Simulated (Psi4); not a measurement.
Cl4Zr, triplet, at a GFN2-xTB geometry (such geometries of metal compounds can be far from the true shape) (an excited state: the ground state of this d0 Zr(IV) compound is a closed-shell singlet) (core potentials on Zr).

The Psi4 input:
```
memory 2 GB

molecule mol {
0 3
  Zr    0.000000   -0.000000   -0.000000
  Cl    1.861245   -0.584673   -1.272201
  Cl    0.668813    0.481947    2.178299
  Cl   -1.019449    1.875283   -0.931992
  Cl   -1.510609   -1.772557    0.025893
}

set basis def2-sv(p)
set reference uks

energy('pbe0')
print_variables()
```

**Question.** What does this run give for the total energy, <S^2>, number of basis functions, nuclear repulsion energy, dipole moment?

**Answer.** 
- total energy: -1886.7758 Eh
- <S^2>: 2.006
- number of basis functions: 96
- nuclear repulsion energy: 426.6583 Eh
- dipole moment: 0.00 D

These values belong to the state on which the SCF converged, which isn't shown to be the lowest triplet.
